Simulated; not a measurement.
Candidate structures and what became of them. SrF2. Multiplicity 1 throughout.

Method: PBE/def2-TZVP with def2 ECPs, restricted.

|  | start | first stationary point | final structure | point group | ΔE (kcal/mol) |
|---|---|---|---|---|---|
| A | bent 150 | minimum | same bonds, bent, 126° | C2v | 0.0 |
| B | linear | saddle of order 2 (D∞h; linear; against the end: F–Sr 2.17 against 2.13 Å; sorted bond angles differing by up to 54°) | same bonds, bent, 126° | C2v | 0.0 |
| C | bent 120 | minimum | same bonds, bent, 126° | C2v | 0.0 |
| D | bent 90 | minimum | same bonds, bent, 126° | C2v | 0.0 |

A symmetric start tends to keep its symmetry and may stop on a saddle point; such points were followed down their imaginary modes. ΔE is the electronic energy of the final structure above the lowest one found. Bonds are judged by distance (1.2 times the sum of covalent radii, 1.32 for bridging hydrogen, 1.5 where pieces are held stiffly; atoms across a flat four-ring of two O, N, S or halogen bridges, and doubly bridged s-block atoms, are not joined). A few starts can't show that the lowest structure is among them.
